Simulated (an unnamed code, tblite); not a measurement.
Species of one formula, C₂H₇B₄F (singlet), each relaxed with B3LYP-D4/def2-SVP in the unnamed code.

The xTB rows come from tblite. LC-ωPBE has ω = 0.4 bohr⁻¹. HSE06 is defined as in plane-wave codes, on full-range PBE exchange. Correlated methods freeze 7 core orbitals.

Other spin states weren't relaxed.

A:

```xyz
14

B     0.0051    0.8560    1.1280
B     0.0568   -0.3815   -1.3422
B     0.9918    0.7947   -0.3584
B     0.4905   -0.6777    0.3790
C    -1.1294   -0.1299    0.8471
C    -1.1197   -0.7236   -0.4324
F    -1.8773   -1.8090   -0.6376
H    -1.7504   -0.5840    1.6247
H     0.3196    1.3398    2.1753
H     0.4202   -0.9610   -2.3217
H     2.0881    1.2204   -0.5682
H     1.0741   -1.6161    0.8271
H     0.2045    1.7558    0.1630
H     0.2262    0.9162   -1.4838
```

B:

Cartesian coordinates in Å:
```
B 1.1480 0.2471 -0.7899
B -0.7501 -0.4802 1.0999
B 0.7407 0.5198 0.9440
B -0.5112 0.6926 -0.2468
C 0.0026 -0.6245 -1.2862
C -0.9739 -0.9987 -0.3140
F -1.2747 1.7504 -0.6066
H -0.2443 -0.7100 -2.3488
H 1.9315 0.8878 -1.4276
H -1.5231 -0.4359 2.0117
H 1.1965 1.3160 1.7084
H -1.9487 -1.3632 -0.6519
H 1.7307 -0.1602 0.3293
H 0.4759 -0.6411 1.5786
```

C:

Cartesian coordinates in Å:
```
B -0.7733 -1.0315 0.5503
B 0.7349 0.7244 -0.9747
B -0.9140 -0.0034 -0.9314
B -0.2516 0.7082 0.5094
C 0.6176 -0.7263 1.0721
C 1.3938 0.1707 0.2786
F -1.8005 -1.6292 1.1886
H 0.8984 -0.9019 2.1153
H 1.0751 1.6429 -1.6614
H -1.8975 0.2849 -1.5456
H -0.6428 1.6109 1.1849
H 2.2628 0.6552 0.7331
H -0.8350 -1.3287 -0.7651
H 0.1319 -0.1760 -1.7543
```

D:

Cartesian coordinates in Å:
```
B -0.465 -1.210 0.567
B 0.308 1.378 -0.101
B 0.622 0.106 1.133
B 0.643 -0.334 -0.547
C -1.072 -0.627 -0.708
C -0.676 0.696 -1.049
F 1.567 0.069 2.084
H -1.518 -1.263 -1.477
H -0.429 -2.349 0.931
H 0.977 2.353 -0.282
H 1.527 -0.771 -1.219
H -0.828 1.048 -2.074
H -0.584 -0.405 1.592
H -0.072 1.309 1.150
```

Problem. Estimate which lies lowest at each level, and how far above it the others are (kcal/mol).

Solution. 
| level | A | B | C | D |
| --- | --- | --- | --- | --- |
| GFN1-xTB | 31.1 | 1.5 | 0.3 | 0.0 |
| GFN2-xTB | 21.0 | 0.9 | 0.0 | 0.5 |
| HF/def2-SVP | 40.7 | 4.0 | 0.0 | 1.3 |
| HF/def2-TZVP | 39.3 | 3.7 | 0.0 | 1.3 |
| PBE-D4/def2-SVP | 37.4 | 1.9 | 0.0 | 0.8 |
| PBE-D4/def2-TZVP | 35.3 | 1.9 | 0.0 | 1.1 |
| r2SCAN-D4/def2-TZVP | 37.0 | 2.4 | 0.0 | 1.0 |
| PBE0-D4/def2-SVP | 38.3 | 2.4 | 0.0 | 1.0 |
| PBE0-D4/def2-TZVP | 36.5 | 2.4 | 0.0 | 1.1 |
| HSE06-D4/def2-TZVP | 36.4 | 2.4 | 0.0 | 1.1 |
| CAM-B3LYP-D4/def2-TZVP | 37.2 | 2.5 | 0.0 | 1.2 |
| LC-ωPBE/def2-TZVP | 36.6 | 2.8 | 0.0 | 1.1 |
| MP2/def2-SVP | 41.8 | 3.3 | 0.0 | 0.8 |
| MP2/def2-TZVP | 39.4 | 2.8 | 0.0 | 1.0 |
| CCSD/def2-SVP | 40.6 | 3.2 | 0.0 | 0.9 |
| CCSD(T)/def2-SVP | 40.3 | 3.0 | 0.0 | 0.8 |
Point groups (tolerance 0.1 Å): A not assigned, B Cs, C not assigned, D Cs. From def2-SVP to def2-TZVP the PBE0 values move by up to 1.9 kcal/mol, so results in the small set are rough.

Cost (inputs of 14 atoms): wall time on Arm Neoverse V1. For example: PBE0-D4/def2-SVP single point in the unnamed code (4 runs), 1.6 to 1.7 s each on 4 threads; PBE-D4/def2-TZVP single point in the unnamed code (4 runs), 3.3 to 3.6 s each on 4 threads; MP2/def2-TZVP single point in the unnamed code (4 runs), 3.8 to 4.2 s each on 4 threads; CAM-B3LYP-D4/def2-TZVP single point in the unnamed code (4 runs), 4 to 4.2 s each on 4 threads; CCSD(T)/def2-SVP single point in the unnamed code (4 runs), 16 to 18 s each on 4 threads. The times give a sense of scale, and aren't a controlled comparison. The hosts were shared, so the times are rough. The unnamed code was a development build.
